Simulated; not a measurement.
All-electron atom: Ac III in [Rn] 7s1. Calculated with a radial shooting solver on a logarithmic mesh with Libxc functionals: scalar-relativistic Kohn-Sham, PBE, spin-polarised, spherical densities, finite nucleus; open shells are filled with parallel spins first (spin-orbit coupling, left out, can overturn this in heavy ions); Fermi nuclear charge, rms radius 5.6697 fm.

X-ray form factor f0, the Fourier transform of the density (f0(0) = 87):

sin(theta)/lambda (1/angstrom),f0 (electrons)
0.05,85.802
0.1,82.709
0.15,78.685
0.2,74.424
0.25,70.266
0.3,66.365
0.4,59.486
0.5,53.641
0.6,48.539
0.8,40.177
1,33.849
1.25,27.735
1.5,22.939
2,16.783

Cost: the run behind this took 0.33 s of wall time on one thread (processor not recorded).
